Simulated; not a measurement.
Species: ICl2, charge -1, multiplicity 1. 
Structure (B3LYP-D3(BJ)/def2-TZVP minimum search):
SMILES: Cl[I-]Cl
```xyz
3

Cl     0.0000     0.0000    -2.6054
I      0.0000     0.0000     0.0000
Cl     0.0000     0.0000     2.6054
```
Charge -1, spin multiplicity 1.

Property: vertical ionisation energy (to the doublet state of charge +0; each state is the SCF solution reached for its spin; for the doublet the Hartree-Fock reference is unstable and T1 is 0.041), in eV. UHF or UKS for open shells. Spin-orbit coupling is left out. In def2 rows, elements after Kr have scalar-relativistic effective core potentials. Anions need diffuse functions: def2-D sets add few. 

| level | program | vertical ionisation energy (eV) |
|---|---|---|
| PBE/def2-TZVPD | unnamed code | ___ |
| BHLYP/def2-TZVPD | unnamed code | 5.01 |
| CAM-B3LYP/def2-TZVPD | unnamed code | 5.02 |
| wB97X-V/def2-TZVPD | unnamed code | 5.14 |

Task: Some entries are withheld; supply them.

Result: 
- PBE/def2-TZVPD, vertical ionisation energy (eV): 4.34
